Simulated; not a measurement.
Reaction (isomerisation): `C=C(C)O[SiH3]` → `CC1OC[SiH2]1`

Calculated with an electronic-structure code (gas phase, PBE0-D4/def2-TZVP geometries, no zero-point term in ΔE). CCSD(T)/CBS is the MP2 limit (def2-TZVPP, def2-QZVPP) plus CCSD(T) − MP2 in def2-TZVPP, frozen cores. Functionals use def2-TZVPP. Each species was taken in one conformer, which may not be the lowest.

`C=C(C)O[SiH3]`:

```xyz
13

C     0.622   -0.015   -2.023
C     0.153    0.014   -0.781
C    -1.260    0.319   -0.417
O     0.997   -0.250    0.256
Si    0.728   -0.289    1.882
H    -0.033    0.192   -2.857
H     1.661   -0.244   -2.219
H    -1.855    0.514   -1.308
H    -1.714   -0.518    0.123
H    -1.315    1.199    0.232
H     0.260    1.028    2.390
H     2.037   -0.629    2.479
H    -0.281   -1.320    2.243
```

`CC1OC[SiH2]1`:

```xyz
13

C     1.746    0.085    0.595
C     0.323   -0.391    0.472
O    -0.605    0.612    0.958
C    -1.704    0.552    0.026
Si   -0.613   -0.410   -1.180
H     2.435   -0.693    0.257
H     1.918    0.983   -0.002
H     1.984    0.319    1.637
H     0.186   -1.319    1.046
H    -2.040    1.559   -0.231
H    -2.551   -0.005    0.444
H    -1.094   -1.694   -1.764
H     0.016    0.403   -2.258
```

```json
{"level": "B2PLYP", "ΔE (kJ/mol)": "153.7"}
{"level": "PBE0", "ΔE (kJ/mol)": "129.9"}
{"level": "HF/def2-TZVPP", "ΔE (kJ/mol)": "179.9"}
{"level": "MP2/def2-TZVPP", "ΔE (kJ/mol)": "147.7"}
{"level": "SCS-MP2/def2-TZVPP", "ΔE (kJ/mol)": "151.6"}
{"level": "CCSD(T)/def2-TZVPP", "ΔE (kJ/mol)": "147.4"}
{"level": "MP2/def2-QZVPP", "ΔE (kJ/mol)": "148.0"}
{"level": "HF/CBS(def2)", "ΔE (kJ/mol)": "181.2"}
```

(1) What does CCSD(T)/CBS give? (Best estimate.)

Largest T1 diagnostic among the species: 0.012.

Answers

(1) Computed: +147.1 kJ/mol. The listed levels differ from it by 6.6, -17.2, 32.8, 0.6, 4.5, 0.3, 0.9, 34.1 kJ/mol.

In def2-TZVPP, CCSD(T) changes the Hartree–Fock value by −32.5 kJ/mol (the triples alone add −2.5 kJ/mol) and MP2 changes it by −32.1 kJ/mol.

CCSD(T)/CBS has its own doubt, a few kJ/mol and more with outer-core shells, so smaller differences from it don't rank the levels.

Wall-clock times of runs on species here (13 atoms): PBE0-D4/def2-TZVPP single point (2 runs), 3.1 to 3.6 s each; PBE0-D4/def2-TZVP relaxation (2 runs), 23 to 24 s each; MP2/def2-QZVPP single point (2 runs), 23 to 28 s each; PBE0-D4/def2-TZVP vibrational analysis, 2.5 min; CCSD(T)/def2-TZVPP single point (2 runs), 2.1 to 3.2 min each. They ran on 4 threads of Arm Neoverse V1 or Intel Xeon Platinum 8488C. The hosts were shared, and the program was a development build.
